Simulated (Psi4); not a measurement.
H3AlFN, singlet, at a GFN2-xTB geometry (such geometries of metal compounds can be far from the true shape).

Input for Psi4:
```
memory 2 GB

molecule {
0 1
  Al   -0.25334326   -0.14142121   -0.33021277
  H    -1.11044474   -0.70206038   -1.43833247
  F    -0.12667202    1.50272711   -0.33824482
  N     0.55568317   -1.14647491    0.88457760
  H     1.13726905   -0.80422151    1.64069174
  H     0.51690401   -2.15446208    0.94256689
}

set basis aug-cc-pvdz
set freeze_core true

energy('qcisd(t)')
print_variables()
```

What does this run give for the number of basis functions, nuclear repulsion energy, total energy, MP2 correlation energy?


number of basis functions: 100
nuclear repulsion energy: 99.5832 Eh
total energy: -398.177084 Ha
MP2 correlation energy: -0.4599 Eh

Roughly what does it cost on one core?

around 50 core-seconds (rough).
